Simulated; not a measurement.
Species: H2AlO, SMILES `[O+][AlH2]` (charge 1, multiplicity 3).

Question: Give a relaxed geometry from B3LYP-D3(BJ)/def2-TZVP run with an electronic-structure code.

Answer: Several could match; the one computed here: the end point of this relaxation (other conformers can exist; outside a Z-matrix the atoms follow the SMILES, hydrogens last).
Z-matrix (Å, degrees):
```
Al
O 1 1.8133
H 1 1.5489 2 142.48
H 1 1.6799 3 144.46 2 -180.00
```
